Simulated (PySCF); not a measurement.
Atom-mapped SMILES (the numbers label the heavy atoms): `[F:1][BH:2][AsH2:3]`. Hydrogens are named by the atom that carries them.

Geometry: PBE0-D3(BJ)/def2-SVP; GIAO shifts from PySCF 2.14, gas phase, non-relativistic, averaged over equivalent atoms.

At PBE0/pcSseg-1 (90 basis functions, 4.5 s wall time on 1 thread of an x86-64 server CPU, shared host):
```json
{"atoms": "F1", "δ (ppm)": "47.0"}
{"atoms": "B2", "δ (ppm)": "73.1"}
{"atoms": "As3", "δ (ppm)": "101.6"}
{"atoms": "H(B2)", "δ (ppm)": "6.96"}
{"atoms": "H(As3)", "δ (ppm)": "2.72"}
```

References, each an isolated molecule treated in the same way: CFCl3 for 19F (177.25 ppm); BF3·OEt2 for 11B (100.73 ppm); 75As (1910.42 ppm) vs AsH3; TMS for 1H (31.27 ppm).

Problem. Estimate the result of repeating the calculation with mPW1PW91/pcSseg-2.

Solution. 
| atoms | δ at mPW1PW91/pcSseg-2 | change |
| --- | --- | --- |
| F1 | 39.0 | -8.0 |
| B2 | 75.3 | +2.2 |
| As3 | 98.6 | -3.0 |
| H(B2) | 6.97 | +0.01 |
| H(As3) | 2.71 | -0.01 |

Chemical shifts δ = σref − σ; 19F (σ = 177.19 ppm) against CFCl3; 11B (σ = 99.12 ppm) vs BF3·OEt2; 75As (σ = 1901.89 ppm) against AsH3; TMS for 1H (σ = 31.29 ppm), all at this level.

The largest change is at F1 (fluorine bonded to B). Cost: 177 basis functions, 8.6 s wall time on 1 thread of an x86-64 server CPU, shared host.

Relativistic effects, spin–orbit coupling among them, are left out; they matter for As and for the light atoms bonded to it. Unscaled 19F shifts against computed CFCl3 carry errors that often reach 10 to 50 ppm.
